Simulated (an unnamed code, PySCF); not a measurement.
System: hydrogen fluoride with 1 CH3OH, CH$_{5}$FO, net charge 0, singlet state. 
Coordinates optimised at B3LYP-D3(BJ)/def2-TZVP (unnamed code):
```
O
H 1 0.9632
C 1 1.4338 2 109.55
H 3 1.0873 1 106.44 2 -179.38
H 3 1.0917 4 109.16 1 119.64
H 3 1.0923 4 108.99 5 120.05
H 1 1.6443 2 113.28 3 -123.90
F 7 0.9497 1 173.34 2 103.94
```
Charge 0, spin multiplicity 1.

Property: vertical ionisation energy (to the doublet state of charge +1; each state is the SCF solution reached for its spin), in eV. Cores are frozen in the correlated levels unless marked. Open shells are spin-unrestricted. Spin-orbit coupling is left out. Non-relativistic. Basis-set limits of correlation are two-point, X^-3; Hartree-Fock from the larger set. [CCSD(T)-MP2]/basis is that difference in the basis named.

| level | program | vertical ionisation energy (eV) | minus last row |
|---|---|---|---|
| HF/aug-cc-pVTZ | unnamed code | 10.88 | -1.38 |
| B3LYP/def2-TZVPD | unnamed code | 11.85 | -0.41 |
| CAM-B3LYP/def2-TZVPD | unnamed code | 12.03 | -0.23 |
| MP2/aug-cc-pVTZ | unnamed code | 12.53 | 0.27 |
| RI-MP2/aug-cc-pVQZ | unnamed code | 12.60 | 0.34 |
| RI-MP2/CBS(aug-cc-pVTZ,aug-cc-pVQZ) | unnamed code | 12.65 | 0.39 |
| SCS-MP2/aug-cc-pVTZ | unnamed code | 12.45 | 0.19 |
| CCSD(T)/aug-cc-pVTZ | unnamed code | 12.14 | -0.12 |
| RI-MP2/CBS(aug-cc-pVTZ,aug-cc-pVQZ)+[CCSD(T)-MP2]/aug-cc-pVDZ | unnamed code | 12.28 | 0.02 |
| RI-MP2/CBS(aug-cc-pVTZ,aug-cc-pVQZ)+[CCSD(T)-MP2]/aug-cc-pVTZ | unnamed code | 12.26 | 0.00 |

For comparison, minus the highest occupied orbital energy (PySCF): 7.69 eV at M06-L/def2-TZVPD, 10.06 eV at MN15/def2-TZVPD, 8.25 eV at TPSSh/def2-TZVPD.
